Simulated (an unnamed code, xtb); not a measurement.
PBE-D3(BJ) against PBE0-D3(BJ) for InI3, multiplicity 1. Each level is taken at its own relaxed geometries (xtb for GFN2-xTB; the unnamed code for the rest; where no basis is named, def2-TZVP with def2 ECPs; DFT functionals carry a dispersion term only where D3 is named).

The structure compared is the lowest at PBE0-D3(BJ) among those that both levels reach and that pass the checks made (modes over 15 cm⁻¹, clear bonding, no singlet with degenerate open orbitals and, where defined, T1 under 0.022 for singlets or 0.03 for open shells and <S²> within 0.1 of the pure value). Its geometry at PBE0-D3(BJ):

```xyz
4

In     0.0000     0.0000     0.0000
I      2.6375     0.0000     0.0000
I     -1.3187     2.2841     0.0000
I     -1.3187    -2.2841     0.0000
```
Charge 0, spin multiplicity 1.

```tsv
quantity	GFN2-xTB	PBE-D3(BJ)	PBE0-D3(BJ)	PBE-D3(BJ) − PBE0-D3(BJ)
mean I–In bond (Å)	2.702	2.665	2.637	+0.028
highest mode (cm⁻¹)	251	219	231	-13
harmonic zero-point energy (kcal/mol)	1.14	1.04	1.10	-0.06
```

The ab initio and DFT runs are restricted. Only some starts were tried; other isomers or loose complexes may lie lower. Modes are matched by rank, not by symmetry. 

PBE0-D3(BJ) is itself an approximate functional, so these are differences between two approximations. Differences are taken before rounding.
Bonds are judged by distance (1.2 times the sum of covalent radii, 1.32 for bridging hydrogen, 1.5 where pieces are held stiffly; atoms across a flat four-ring of two O, N, S or halogen bridges, and doubly bridged s-block atoms, are not joined).
